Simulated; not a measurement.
The numbers below are computed, except where a source is named.
How relativity changes the ionisation of the thorium ion Th22+ ([Xe] 4f14) to Th23+ ([Kr] 4d10 4f14 5s2 5p5). Spin-unpolarised spherical Kohn-Sham, PBE, point nucleus unless stated (finite: rms radius 5.7848 fm), a radial shooting solver on a logarithmic mesh with Libxc functionals. A level marked "c x" has the speed of light scaled by that factor and shares open shells by 2j + 1; other Dirac levels either fill j = l - 1/2 first or share by 2j + 1.

[
 {"level": "non-rel.", "E(Th22+) (hartree)": "-24188.0610", "E(Th23+) (hartree)": "-24165.0597", "IE (eV)": "625.90", "HOMO": "5p", "<r> HOMO (bohr)": "0.7531"},
 {"level": "scalar-rel.", "E(Th22+) (hartree)": "-26271.2705", "E(Th23+) (hartree)": "-26247.4426", "IE (eV)": "648.39", "HOMO": "5p", "<r> HOMO (bohr)": "0.7242"},
 {"level": "scalar-rel., finite nucleus", "E(Th22+) (hartree)": "-26257.1219", "E(Th23+) (hartree)": "-26233.2930", "IE (eV)": "648.42", "HOMO": "5p", "<r> HOMO (bohr)": "0.7242"},
 {"level": "Dirac, 2j+1 shares", "E(Th22+) (hartree)": "-26360.1580", "E(Th23+) (hartree)": "-26336.1835", "IE (eV)": "652.38", "HOMO": "5p3/2", "<r> HOMO (bohr)": "0.7404"},
 {"level": "Dirac, low j first", "E(Th22+) (hartree)": "-26360.1580", "E(Th23+) (hartree)": "-26336.8880", "IE (eV)": "633.21", "HOMO": "5p3/2", "<r> HOMO (bohr)": "0.7404"},
 {"level": "Dirac, 2j+1 shares, finite nucleus", "E(Th22+) (hartree)": "-26345.7525", "E(Th23+) (hartree)": "-26321.7775", "IE (eV)": "652.39", "HOMO": "5p3/2", "<r> HOMO (bohr)": "0.7404"},
 {"level": "Dirac, c x 3", "E(Th22+) (hartree)": "-24381.9094", "E(Th23+) (hartree)": "-24358.8157", "IE (eV)": "628.41", "HOMO": "5p3/2", "<r> HOMO (bohr)": "0.7516"},
 {"level": "Dirac, c x 10", "E(Th22+) (hartree)": "-24205.1556", "E(Th23+) (hartree)": "-24182.1461", "IE (eV)": "626.12", "HOMO": "5p3/2", "<r> HOMO (bohr)": "0.7530"},
 {"level": "Dirac, c x 100", "E(Th22+) (hartree)": "-24188.2316", "E(Th23+) (hartree)": "-24165.2302", "IE (eV)": "625.90", "HOMO": "5p3/2", "<r> HOMO (bohr)": "0.7531"}
]

NIST Atomic Spectra Database: 650 eV (theoretical). The relativistic part of the total energy of Th22+ is -2158 hartree (Dirac, 2j+1 shares, finite nucleus), 8.9 % of the non-relativistic value. Spin polarisation and multiplet splitting of open shells are left out at every level.

Beside tabulated values, note that relativity, absent from the non-relativistic runs, is large for the heavy elements, and spin-unpolarised runs miss the spin-polarisation part of the exchange energy of open shells, and scalar-relativistic runs lack spin-orbit coupling.

Run times: 18 timed runs behind this took 0.11 to 0.17 s of wall time each (median 0.15 s), on one thread (processor not recorded).
